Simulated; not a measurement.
Reactions of `N=COC[SeH]`.

Gas-phase electronic energies from the program, PBE0-D4/def2-TZVP geometries. CBS: MP2 limit from def2 TZ/QZ plus the TZ coupled-cluster correction, frozen cores. This one scheme is used for every species. DFT in def2-TZVPP. For Ge, Se outer-core shells are correlated without core-valence functions, which leaves a few kJ/mol of doubt a bond. Scalar relativity is left out up to krypton. Each species was taken in one conformer, which may not be the lowest.

| reaction | CCSD(T)/CBS(def2) (kJ/mol) |
| --- | --- |
| `N=COC[SeH]` + `C[O][GeH2][CH3]` → `C[O][GeH]([CH3])[SeH]` + `COC=N` | -134 |
| `N=COC[SeH]` + `CCl` → `N=CCCl` + `OC[SeH]` | 1 |
| `N=COC[SeH]` + `OPO` → `OP(O)[SeH]` + `COC=N` | -91 |
| `N=COC[SeH]` + `OC(F)[SiH3]` → `OC(F)([SiH3])[SeH]` + `COC=N` | -20 |
| `N=COC[SeH]` + NH₃ → `NC[SeH]` + `N=CO` | ? |
| `N=COC[SeH]` + `OCF` → `N=COCF` + `OC[SeH]` | ? |
| `N=COC[SeH]` + `N=C[SiH3]` → `N=C([SiH3])[SeH]` + `COC=N` | ? |
| `N=COC[SeH]` + `C=O` → `O=C[SeH]` + `COC=N` | -61 |
| `N=COC[SeH]` + `[AlH2][CH2]Cl` → `Cl[CH2][AlH][SeH]` + `COC=N` | -201 |

Task: Fill in the missing values. (An estimate is asked.)

Result: Computed: `N=COC[SeH]` + NH₃ → `NC[SeH]` + `N=CO`: -17.9 kJ/mol; `N=COC[SeH]` + `OCF` → `N=COCF` + `OC[SeH]`: +18.1 kJ/mol; `N=COC[SeH]` + `N=C[SiH3]` → `N=C([SiH3])[SeH]` + `COC=N`: -48.8 kJ/mol.

Largest T1 diagnostic: 0.015, for `C=O`.

Wall-clock times of runs on species here (4 to 13 atoms): PBE0-D4/def2-TZVPP single point (22 runs), 0.35 to 15 s each on 2 to 4 threads, plus one NVIDIA H100 GPU for one of the runs; PBE0-D4/def2-TZVP vibrational analysis (18 runs), 4 s to 2.7 min each on 2 to 4 threads. They ran on various AMD EPYC, Arm Neoverse and Intel Xeon processors (where recorded). Some hosts and some GPUs were shared, and the program was a development build.
